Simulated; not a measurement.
Ca+, configuration [Ne] 3s2 3p5.5 4s1.5 (fractional occupations, a model configuration). Method: scalar-relativistic Kohn-Sham, HCTH/407, spin-unpolarised, spherical densities, finite nucleus; Fermi nuclear charge, rms radius 3.4776 fm; computed with a radial shooting solver on a logarithmic mesh with Libxc functionals.

Local quantities along the radius. ELF = 1/(1 + alpha^2) is the electron localisation function; alpha = (tau - tau_W)/tau_unif compares the Pauli kinetic energy density with that of the uniform gas; -r V(r) is the screened charge that the Kohn-Sham potential presents (atomic units). tau is taken from the large components.

r (bohr)    ELF      alpha  -r V(r)
0.004307  1.000    0.01392    19.72
0.004895  1.000    0.01429    19.69
0.005608  1.000    0.01477    19.64
0.006425  1.000    0.01537    19.59
0.007303  1.000    0.01606    19.53
0.008367  1.000    0.01697    19.47
0.009585  1.000    0.01809    19.39
0.01098   1.000    0.01949    19.30
0.01248   1.000    0.02113    19.21
0.0143    0.999    0.02332    19.09
0.01638   0.999    0.02613    18.96
0.01862   0.999    0.02954    18.83
0.02133   0.999    0.03430    18.66
0.02444   0.998    0.04071    18.47
0.02778   0.998    0.04895    18.28
0.03182   0.996    0.06119    18.04
0.03646   0.994    0.07895    17.78
0.04144   0.989     0.1036    17.51
0.04748   0.980     0.1434    17.19
0.05439   0.959     0.2063    16.84
0.06182   0.917     0.3004    16.47
0.07083   0.825     0.4604    16.05
0.08115   0.664     0.7117    15.58
0.09223   0.478      1.044    15.10
0.1057    0.325      1.440    14.55
0.1211    0.258      1.694    13.99
0.1376    0.271      1.638    13.46
0.1576    0.365      1.320    12.85
0.1806    0.522     0.9564    12.22
0.2069    0.680     0.6858    11.56
0.2352    0.781     0.5291    10.93
0.2694    0.838     0.4404    10.24
0.3087    0.855     0.4124    9.556
0.3508    0.835     0.4453    8.920
0.4019    0.740     0.5930    8.246
0.4605    0.492      1.016    7.547
0.5233    0.217      1.898    6.860
0.5996    0.109      2.861    6.188
0.6869    0.157      2.313    5.613
0.7807    0.399      1.228    5.215
0.8945    0.719     0.6253    4.751
1.025     0.848     0.4232    4.259
1.165     0.871     0.3850    3.784
1.334     0.840     0.4357    3.354
1.529     0.730     0.6081    2.968
1.738     0.494      1.012    2.601
1.991     0.206      1.962    2.280
2.281     0.091      3.155    2.064
2.592     0.102      2.973    1.908
2.97      0.286      1.580    1.883
3.402     0.720     0.6236    1.838
3.898     0.948     0.2336    1.656
4.43      0.991    0.09382    1.506
5.076     0.999    0.03445    1.551
5.815     1.000    0.01201    1.706
6.609     1.000   0.004619    1.543
7.572     1.000   0.001839    1.225
8.675     1.000  0.0007537    1.055
9.86      1.000  0.0003141    1.001

On this mesh the ELF has minima near r = 0.12, 0.60, 2.3 bohr, which separate the shells, and maxima near 0.31 (0.85), 1.2 (0.87).

Run time: the run behind this took 0.1 s of wall time on one thread (processor not recorded).
